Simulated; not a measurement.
Calculated with a radial shooting solver on a logarithmic mesh with Libxc functionals: scalar-relativistic Kohn-Sham, LB94 model potential, spin-polarised, spherical densities, finite nucleus; open shells are filled with parallel spins first (spin-orbit coupling, left out, can overturn this in heavy ions); Fermi nuclear charge, rms radius of each element as measured or else 0.836 A^(1/3) + 0.57 fm. Response by self-consistent Sternheimer equations with the Hartree and adiabatic LDA kernel, the relativistic mass of each level held fixed and spin-orbit coupling left out. For heavy and open-shell atoms this level of theory can miss by tens of per cent. Rank Hg+, Nd, Fr, Tc+, F, Hg (NIST ground configurations) by static dipole polarisability, largest first.

Answer. Fr 190.0, Nd 149.9, Tc+ 28.99, Hg 27.73, Hg+ 16.21, F 3.543 bohr^3.

Cost: 6 timed runs behind this took 0.52 to 7.8 s of wall time each (median 3 s), on one thread (processor not recorded).
